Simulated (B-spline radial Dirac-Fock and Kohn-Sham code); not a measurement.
## Ionisation of each subshell: Es⁹⁷⁺

System: the Es⁹⁷⁺ ion, 1s2; nuclear rms radius 5.8505 fm (A = 252).

Input of the calculation (task.json; shells as n, l, electrons):

```json
{"items": [{
  "Z": 99,
  "q": 97,
  "cfg": [[1, 0, 2]],
  "A": 252,
  "rrms": 5.8505,
  "do": ["binding"]
}]}
```

Run with: `python xray_run.py task.json out`

Method: Dirac-Fock energy differences between relaxed states, corrected for Breit and QED terms. Computed with a B-spline atomic structure program. Electron correlation is not included. Energies are counted from the vacuum level.

All terms are in eV, carry their sign (relaxation lowers the binding energy) and add up to the binding energy; ⟨r⟩ is the mean radius of the orbital in the initial state.

| subshell | −ε (Koopmans) | relaxation | Breit | QED | binding energy | ⟨r⟩ (bohr) |
| --- | --- | --- | --- | --- | --- | --- |
| 1s | 155103.9 | -2.78 | -425.19 | -341.81 | 154334.1 | 0.012 |

For the deepest level, K (1s), the Breit terms make up -0.275 % of the binding energy, QED -0.221 % and orbital relaxation -0.002 %.

Going to the tabulated ground configuration of the next ion removes an electron from K (1s), computed at 154334.1 eV. NIST lists 154344 ± 6 eV as the ionisation energy of this species (theoretical), +9.91 eV from the computed value.
